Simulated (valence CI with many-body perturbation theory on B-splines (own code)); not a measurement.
Values are calculated unless marked as measured or tabulated.
# From CI to CI+MBPT in Cm57+

Level of theory: configuration interaction combined with many-body perturbation theory (CI+MBPT): three valence electrons over a frozen Dirac-Fock core [Kr], a basis of 9 s, 9 p, 10 d, 8 f, 5 g, 3 h, 1 i functions for each j, with the one-electron correlation potential Σ1 (screened to all orders), the two-electron term Σ2, the three-electron term Σ3, Breit, model QED; selected single and double excitations, second order for the rest (own B-spline code, finite nucleus).

No measured spectrum was set against this ion. As an estimate, large intervals hold to a few tenths of a per cent, small ones and those within an open d or f shell to about a per cent. The list stops below the first excitations out of the core. Only levels of the ground parity were solved; by the run's estimate the other parity begins above the list, which can be wrong where configurations are misplaced.

Each rung adds one term. CI alone is the Dirac-Coulomb CI over the frozen core; QED comes last and gives the full result, which names the levels. Energies are above (4d3/2^3) J=3/2 on the same rung, in cm⁻¹.

Levels are named by their leading jj configuration (3d3/2^4 stands for four electrons in 3d with j = 3/2), which in mixed levels can hold well under half, so a name can repeat and another be missing. Letters in brackets count levels of one name in rising energy.

```csv
Level,CI alone
(4d3/2^2 4d5/2) J=5/2 [a],557907
(4d3/2^2 4d5/2) J=3/2,582320
(4d3/2^2 4d5/2) J=9/2,611642
(4d3/2^2 4d5/2) J=7/2,612028
(4d3/2^2 4d5/2) J=1/2,608996
(4d3/2^2 4d5/2) J=5/2 [b],720777
(4d3/2 4d5/2^2) J=7/2 [a],1155950
(4d3/2 4d5/2^2) J=9/2,1184000
(4d3/2 4d5/2^2) J=3/2 [a],1197940
(4d3/2 4d5/2^2) J=1/2,1212840
(4d3/2 4d5/2^2) J=5/2 [a],1216270
(4d3/2 4d5/2^2) J=11/2,1231120
(4d3/2 4d5/2^2) J=7/2 [b],1266140
(4d3/2 4d5/2^2) J=5/2 [b],1265810
(4d3/2 4d5/2^2) J=3/2 [b],1354630
```

What do these energies become with core correlation, Breit and QED?

(4d3/2^2 4d5/2) J=5/2 [a] 551860 (-6047); (4d3/2^2 4d5/2) J=3/2 576485 (-5835); (4d3/2^2 4d5/2) J=9/2 599465 (-12178); (4d3/2^2 4d5/2) J=7/2 601395 (-10633); (4d3/2^2 4d5/2) J=1/2 602246 (-6751); (4d3/2^2 4d5/2) J=5/2 [b] 711398 (-9378); (4d3/2 4d5/2^2) J=7/2 [a] 1143270 (-12681); (4d3/2 4d5/2^2) J=9/2 1168160 (-15837); (4d3/2 4d5/2^2) J=3/2 [a] 1186880 (-11059); (4d3/2 4d5/2^2) J=1/2 1201130 (-11702); (4d3/2 4d5/2^2) J=5/2 [a] 1202180 (-14086); (4d3/2 4d5/2^2) J=11/2 1211050 (-20075); (4d3/2 4d5/2^2) J=7/2 [b] 1248490 (-17650); (4d3/2 4d5/2^2) J=5/2 [b] 1249840 (-15967); (4d3/2 4d5/2^2) J=3/2 [b] 1342220 (-12410).

How does the ionisation energy move along the ladder, and which term matters most?

CI alone 3593.3, + Σ1 3596.5, + Σ2 3598.5, + Σ3 3598.4, + Breit 3595.0, + QED 3595.2 eV. The largest step is Breit, -3.5 eV, with Σ1 about as large (3.2). NIST lists 3593 ± 6 eV (theoretical).

Time and hardware: the run behind this took 68 s (wall time) on one thread of Arm Neoverse V1. The host was shared with other jobs, which can slow a run.
